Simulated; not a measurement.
Polarisability of the hassium ion Hs3+, [Rn] 5f14 6d4 7s1, at imaginary frequency. All-electron calculation, scalar-relativistic Kohn-Sham, PBE, spin-polarised, spherical densities, finite nucleus; open shells are filled with parallel spins first (spin-orbit coupling, left out, can overturn this in heavy ions); Fermi nuclear charge, rms radius 5.97 fm (estimated from 0.836 A^(1/3) + 0.57 fm). Program: a radial shooting solver on a logarithmic mesh with Libxc functionals. Response by self-consistent Sternheimer equations with the Hartree and adiabatic LDA kernel, the relativistic mass of each level held fixed and spin-orbit coupling left out.

w (hartree),alpha1(iw) (bohr^3)
0.00266,12.93
0.0143,12.92
0.0360,12.89
0.0697,12.76
0.118,12.46
0.186,11.84
0.280,10.78
0.413,9.243
0.605,7.402
0.892,5.519
1.35,3.803
2.12,2.365
3.59,1.266
6.94,0.5229
17.5,0.1232

Static values: alpha1 = 12.93 bohr^3 (1.916 angstrom^3; uncoupled 21.33). C6 = 99.38, triple-dipole C9 = 862.2 atomic units. One-pole (London) frequency 4 C6 / (3 alpha1^2) = 0.792 hartree, against 1.272 for minus the highest occupied eigenvalue.

Cost: the calculation behind this took 3.5 s (wall time) on one thread (processor not recorded).
